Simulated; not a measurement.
Reactions of CH4BrIn, SMILES `[CH3][InH][Br]`.

Program: an electronic-structure code. Geometries: PBE0-D4/def2-TZVP. ΔE: electronic, gas phase. CCSD(T)/CBS adds triple-zeta CCSD(T) − MP2 to the extrapolated MP2 energy (def2 sets, frozen cores). This one scheme is used for every species, atoms too. DFT in def2-TZVPP. B3LYP here is the variant with VWN-RPA as its local correlation; programs differ in this. No spin–orbit coupling; open shells (•) take unrestricted orbitals. Spin–orbit coupling would lower the free atoms: a little for C; clearly for Br; strongly for In. Elements past krypton have def2 core potentials. For Br, In outer-core shells are correlated without core-valence functions, so the limit isn't a true one: a few kJ/mol of doubt a bond, and 10 to 20 or more in all where bonds break to atoms. Scalar relativity is left out up to krypton. Each species was taken in one conformer, which may not be the lowest.

```
                                                               reaction  CCSD(T)/CBS(def2) (kcal/mol)
                        `[CH3][InH][Br]` + H₂S → `[CH3][InH][SH]` + HBr                             ?
                        `[CH3][InH][Br]` + HCl → `[CH3][InH][Cl]` + HBr                           4.5
            `[CH3][InH][Br]` + `C=C=COC` → `C=C=C[O][InH][CH3]` + `CBr`                          15.1
                               `[CH3][InH][Br]` → Br• + C• + 4 H• + In•                             ?
                      `[CH3][InH][Br]` + CH₃OH → `C[O][InH][CH3]` + HBr                          27.6
                             `[CH3][InH][Br]` + H₂ → `[Br][InH2]` + CH₄                          -7.9
`[CH3][InH][Br]` + `[SiH3]O[SiH2]S` → `[Br][InH2]` + `C[SiH](S)O[SiH3]`                          -4.3
                             `[CH3][InH][Br]` → `[CH3]`• + `[Br][InH]`•                          68.8
                     `[CH3][InH][Br]` + `CCO` → `CC[O][InH][CH3]` + HBr                          26.6
               `[CH3][InH][Br]` + `C=C=CO` → `C=C=C[O][InH][CH3]` + HBr                             ?
```

(1) Fill in the missing values. (Best estimate.)

Largest T1 diagnostic: 0.015, for `[Br][InH]`•.

Answers

(1) Computed: `[CH3][InH][Br]` + H₂S → `[CH3][InH][SH]` + HBr: +12.4 kcal/mol; `[CH3][InH][Br]` → Br• + C• + 4 H• + In•: +496.8 kcal/mol; `[CH3][InH][Br]` + `C=C=CO` → `C=C=C[O][InH][CH3]` + HBr: +20.5 kcal/mol.

Wall-clock times of runs on species here (2 to 14 atoms): PBE0-D4/def2-TZVPP single point (21 runs), 0.05 to 8.1 s each on 2 to 4 threads, plus one NVIDIA H100 GPU for 2 of the runs; CCSD(T)/def2-TZVPP single point (21 runs), 0.1 s to 6.6 min each on 2 to 4 threads, plus one NVIDIA H100 GPU for 2 of the runs; PBE0-D4/def2-TZVP relaxation (21 runs), 0.15 s to 6.5 min each on 2 to 4 threads, plus one NVIDIA H100 GPU for 2 of the runs; PBE0-D4/def2-TZVP vibrational analysis (19 runs), 0.15 s to 2.7 min each on 2 to 4 threads, plus one NVIDIA H100 GPU for 2 of the runs. They ran on various AMD EPYC, Arm Neoverse and Intel Xeon processors (where recorded). Some hosts and some GPUs were shared, and the program was a development build.
